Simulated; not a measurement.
`C#[C][GeH2][SiH3]` + `CC[Si]O` → `CC[Si]O[SiH3]` + `C#[C][GeH3]`  (cleavage of the Si–Ge bond)

Isolated molecules relaxed with PBE0-D4/def2-TZVP; ΔE leaves out vibrations. CBS: MP2 limit from def2 TZ/QZ plus the TZ coupled-cluster correction, frozen cores. DFT in def2-TZVPP. For Ge outer-core shells are correlated without core-valence functions, which leaves a few kJ/mol of doubt a bond. Scalar relativity is left out up to krypton. Each species was taken in one conformer, which may not be the lowest.

`C#[C][GeH2][SiH3]`:

```xyz
10

C    -0.809    0.601   -2.577
C    -0.523   -0.055   -1.606
Ge   -0.058   -1.022   -0.037
Si    0.560    0.539    1.651
H    -1.063    1.172   -3.440
H     1.100   -1.969   -0.390
H    -1.277   -1.860    0.380
H    -0.580    1.449    1.931
H     1.727    1.335    1.192
H     0.923   -0.189    2.896
```

`CC[Si]O`:

```xyz
10

C     0.966   -0.174   -0.183
C    -0.100   -0.102    0.901
Si   -1.905    0.322    0.423
O    -1.795    0.530   -1.214
H     1.073    0.781   -0.708
H     1.952   -0.421    0.219
H     0.731   -0.939   -0.930
H    -0.161   -1.050    1.455
H     0.174    0.633    1.673
H    -0.936    0.419   -1.636
```

`CC[Si]O[SiH3]`:

Cartesian coordinates in Å:
```
C 1.118 -1.217 -0.258
C 0.280 -1.108 1.019
Si -1.588 -0.991 0.649
O -1.673 0.483 -0.091
Si -0.957 1.877 -0.583
H 1.018 -0.328 -0.888
H 0.821 -2.077 -0.866
H 2.182 -1.334 -0.035
H 0.586 -0.227 1.600
H 0.453 -1.981 1.658
H 0.278 2.147 0.202
H -0.605 1.763 -2.021
H -1.912 2.994 -0.387
```

`C#[C][GeH3]`:

```xyz
7

C    -1.973    0.015   -0.350
C    -0.787    0.006   -0.139
Ge    1.083   -0.008    0.192
H    -3.022    0.022   -0.537
H     1.565    1.439    0.343
H     1.347   -0.792    1.483
H     1.787   -0.682   -0.991
```

CCSD(T)/CBS gives -74.9 kJ/mol.

Q: Another level gave -68.1 kJ/mol. Which?
A. HF/def2-TZVPP
B. ωB97M-V/def2-TZVPP
C. r2SCAN-D4/def2-TZVPP
D. PBE-D4/def2-TZVPP

A: C. r2SCAN-D4 -68.1, HF/def2-TZVPP -101.2, PBE-D4 -52.3, ωB97M-V -75.6 kJ/mol.

Largest T1 diagnostic among the species: 0.013.

The D4 term adds −4.8 kJ/mol with B3LYP and −2.7 kJ/mol with PBE0; it sums over pairs of atoms, weighted by their polarisabilities, and B3LYP, whose exchange is more repulsive, gets the larger term. In def2-TZVPP, CCSD(T) changes the Hartree–Fock value by +25.8 kJ/mol (the triples alone add +3.4 kJ/mol) and MP2 changes it by +22.2 kJ/mol. From PBE to PBE0 (25 % exact exchange), in def2-TZVPP and without D4, ΔE moves by −8.4 kJ/mol.

B3LYP here is the variant with VWN-RPA as its local correlation; programs differ in this.

CCSD(T)/CBS has its own doubt, a few kJ/mol and more with outer-core shells, so smaller differences from it don't rank the levels.

Wall-clock times of runs on species here (7 to 13 atoms): PBE-D4/def2-TZVPP single point (4 runs), 1.6 to 2.3 s each; PBE0-D4/def2-TZVPP single point (4 runs), 1.6 to 2.9 s each; B97M-V/def2-TZVPP single point (3 runs), 4.6 to 5.5 s each; wB97M-V/def2-TZVPP single point (4 runs), 6 to 11 s each; PBE0-D4/def2-TZVP vibrational analysis (3 runs), 71 s to 2.3 min each; CCSD(T)/def2-TZVPP single point (4 runs), 23 s to 2.6 min each. They ran on 2 to 4 threads of Arm Neoverse V1 or Arm Neoverse V2 (where recorded). Some hosts were shared with other jobs. The program was a development build.
